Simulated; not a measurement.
Reactions of C3H5FO2Zr, SMILES `C#[C][Zr]([OH])([F])[O]C`.

Calculated with an electronic-structure code (gas phase, PBE0-D4/def2-TZVP geometries, no zero-point term in ΔE). CBS: MP2 limit from def2 TZ/QZ plus the TZ coupled-cluster correction, frozen cores. This one scheme is used for every species. Triplets are unrestricted, without spin–orbit coupling. def2 core potentials past Kr. For Se, Zr outer-core shells are correlated without core-valence functions, which leaves a few kJ/mol of doubt a bond. Scalar relativity is left out up to krypton. One conformer a species, not always the lowest.

(1) Order these by ΔE at CCSD(T)/CBS, lowest first. (Estimate.)
A. `C#[C][Zr]([OH])([F])[O]C` + `C[SeH]` → `C[O][Zr]([OH])([F])[Se]C` + `C#C`
B. `C#[C][Zr]([OH])([F])[O]C` + `F[C]1(S)[NH][AlH]1` → `CS[C]1(F)[NH][AlH]1` + `C#[C][Zr]([OH])([OH])[F]`
C. `C#[C][Zr]([OH])([F])[O]C` → `C#[C][Zr]([OH])([OH])[F]` + `[CH2]` (triplet)
D. `C#[C][Zr]([OH])([F])[O]C` + NH₃ → `C[O][Zr]([NH2])([OH])[F]` + `C#C`
E. `C#[C][Zr]([OH])([F])[O]C` + `CCNC` → `CC[N](C)[Zr]([OH])([F])[O]C` + `C#C`
F. `C#[C][Zr]([OH])([F])[O]C` + `CO[SiH](N)F` → `CN[SiH](F)OC` + `C#[C][Zr]([OH])([OH])[F]`
G. `C#[C][Zr]([OH])([F])[O]C` + H₂O → `C#[C][Zr]([OH])([OH])[F]` + CH₃OH

Largest T1 diagnostic: 0.017, for `C#[C][Zr]([OH])([OH])[F]`.

Results:

(1) A (-67.4 kJ/mol), B (-43.8 kJ/mol), E (-34.4 kJ/mol), D (-22.3 kJ/mol), F (-5.1 kJ/mol), G (+15.6 kJ/mol), C (+390.3 kJ/mol).

Wall times of runs on species here (3 to 21 atoms): PBE0-D4/def2-TZVP relaxation (16 runs), 0.8 s to 2.6 min each on 2 to 4 threads, plus one NVIDIA H100 GPU for 5 of the runs; PBE0-D4/def2-TZVP vibrational analysis (13 runs), 0.8 s to 5.2 min each on 2 to 4 threads, plus one NVIDIA H100 GPU for 2 of the runs. They ran on various AMD EPYC, Arm Neoverse and Intel Xeon processors (where recorded). Some hosts and some GPUs were shared, and the program was a development build.
